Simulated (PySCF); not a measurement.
NICS in isomers of C7H8FOP.

Definitions: NICS(0) = −σiso at the ring centroid; NICS(1) = −σiso and NICS(1)zz = −σzz at ±1 Å along the ring normal z. Level: GIAO PBE0/pcSseg-1 (PySCF, non-relativistic, gas phase) on the GFN2-xTB geometries, one conformer each. Atom numbers follow the mapped SMILES.

Question: Order these rings by mean NICS(1)zz, lowest (most negative) first (ppm).
A. ring C3–C4–C7–P8–C9 in `[CH2:1]=[CH:2][c:3]1[c:4]([O:5][CH3:6])[cH:7][pH:8][c:9]1[F:10]`
B. ring C3–C4–P5–C7–C9 in `[CH2:1]=[CH:2][C:3]1=[CH:4][P@@H:5](=[O:6])[C:7]([F:8])=[C:9]1[CH3:10]`
C. ring C4–C5–C6–C7–C9–C10 in `[CH3:1][P@@H:2](=[O:3])[c:4]1[cH:5][cH:6][c:7]([F:8])[cH:9][cH:10]1`
D. ring P4–C6–C7–C8–C9 in `[CH:1]#[C:2][CH2:3][P@@:4]1(=[O:5])[CH2:6][CH2:7][CH:8]=[C:9]1[F:10]`
E. ring P3–C4–C5–C7–C10 in `[CH:1]#[C:2][P:3]1[CH2:4][C:5]([F:6])=[C:7]([O:8][CH3:9])[CH2:10]1`

Answer: C (-27.8), A (-7.4), D (-3.9), E (-1.1), B (4.4).

```csv
SMILES,ring,NICS(0),NICS(1),NICS(1)zz,HOMA,rms pucker (Å),ring atoms with four or more neighbours
C[P@@H](=O)c1ccc(F)cc1,6-membered carbocycle; formal bonds all aromatic,-10.0,-11.4,-27.8,1.00,0.00,0
C=Cc1c(OC)c[pH]c1F,5-membered ring with P; bonds drawn aromatic by RDKit's count,-7.2,-5.2,-7.4,0.03,0.04,0
C#CC[P@@]1(=O)CCC=C1F,"5-membered ring with P; formal bonds 1 double, 4 single",-5.1,-3.6,-3.9,–,0.09,3
C#CP1CC(F)=C(OC)C1,"5-membered ring with P; formal bonds 1 double, 4 single",-7.0,-3.2,-1.1,–,0.12,2
C=CC1=C[P@@H](=O)C(F)=C1C,"5-membered ring with P; formal bonds 2 double, 3 single",-0.2,-1.8,4.4,–,0.02,1
```

NICS(0) gives another order. The isotropic NICS(1) gives the same order. HOMA uses Krygowski's 1993 parameters; it is left out where a ring has a four-coordinate atom, a triple bond, no multiple bond or a kind of bond without parameters. NICS(1) and NICS(1)zz are means over the two faces.

Cost: 5 timed runs behind this (PBE0/pcSseg-1 NMR shielding; inputs of 18 atoms) needed 42 s to 2.1 min of wall time each (median 1.9 min), on one thread of Arm Neoverse V2 (where recorded). Some hosts were shared with other jobs.
